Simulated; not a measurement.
Ionisation of the uranium ion U3+, [Rn] 5f3, to [Rn] 5f2 as the strength of local exchange is varied. Calculated with a radial shooting solver on a logarithmic mesh with Libxc functionals: Dirac Kohn-Sham, Slater X-alpha exchange (alpha = 2/3 is LDA exchange), no correlation, spin-unpolarised, spherical densities, point nucleus; open shells are shared between the two j in proportion to 2j + 1.

alpha  E(U3+) (hartree)  exchange (hartree)  IE (eV)  -e of the level emptied (eV)  <r> of it (bohr)
0.667       -28057.9637           -454.3300   30.993                23.799 (5f7/2)             1.445
0.672       -28061.3697           -457.7916   31.109                23.903 (5f7/2)             1.443
0.767       -28126.1622           -523.7202   33.355                25.941 (5f7/2)             1.403
0.805       -28152.1213           -550.1751   34.277                26.783 (5f7/2)             1.389
0.838       -28174.6841           -573.1879   35.089                27.526 (5f7/2)             1.376
0.851       -28183.5774           -582.2634   35.411                27.822 (5f7/2)             1.372

NIST Atomic Spectra Database: 37 +/- 1 eV (measured). The central value is not met in this range of alpha. Spin polarisation and multiplet splitting are left out, so open shells lie too high by an amount that depends on their filling. Sharing an open shell by 2j + 1 raises it above the true ground level by a part of the spin-orbit splitting, which enters the differences from NIST.

Beside tabulated values, note that spin-unpolarised runs miss the spin-polarisation part of the exchange energy of open shells.

Timing: 12 timed runs behind this took 0.26 to 0.29 s of wall time each (median 0.28 s), on one thread (processor not recorded).
